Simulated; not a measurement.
Ideal-gas functions of `C[SiH](Cl)[SeH]` at 800 K and 1 bar, from a frequency run at PBE0-D4/def2-TZVP.

Molar mass 159.55 g/mol, point group C1 (symmetry number 1), electronic degeneracy 1, moments of inertia 126.345, 367.186, 461.55 u Å². Harmonic wavenumbers (cm⁻¹, unscaled): 127, 160, 169, 188, 219, 378, 533, 584, 688, 750, 775, 845, 886, 1276, 1441, 1443, 2245, 2439, 3053, 3144, 3148.

Use S(trans) = R[1.5 ln M + 2.5 ln T − 1.1517]; rotational temperatures θ = 24.2544 K / I; S(rot) = R[ln(√π/σ · √(T³/θAθBθC)) + 1.5]; for each mode x = 1.438777 ν̃/T, S = R[x/(eˣ − 1) − ln(1 − e⁻ˣ)] and H = RT x/(eˣ − 1); 1 cm⁻¹ = 0.0119627 kJ/mol; R = 8.31446 J/(mol·K).

By hand: the entropy, in J/(mol·K).

Translation 192.6. Rotation: θ = 0.192, 0.0661, 0.0525 K, giving 131.0. Vibration, mode by mode: 20.61, 18.70, 18.25, 17.37, 16.11, 11.68, 8.98, 8.28, 7.05, 6.43, 6.20, 5.59, 5.27, 3.02, 2.39, 2.39, 0.75, 0.56, 0.22, 0.19, 0.19, in all 160.2. Electronic 0.0. Sum 483.8 J/(mol·K).

By hand: H − E and G − E in kJ/mol, counted from the electronic energy.

Zero-point energy ½ × 24491 × 0.0119627 = 146.5; thermal vibration 61.6; translation, rotation and pV give 4 RT = 26.6. H − E = 234.7 kJ/mol, and G − E = 234.7 − 800 × 483.8/1000 = -152.3 kJ/mol.

Vibration gives 33 % of the entropy, 20.6 J/(mol·K) of it from the mode under 150 cm⁻¹: soft modes count most, and the harmonic formula is weakest for them. The sum counts one conformer and one mirror image; others add a mixing term.

Wall times of runs on this molecule (9 atoms): PBE0-D4/def2-TZVP relaxation, 17 s; PBE0-D4/def2-TZVP vibrational analysis, 85 s. They ran on 4 threads of Intel Xeon Platinum 8581C. The hosts were shared with other jobs. The program was a development build.
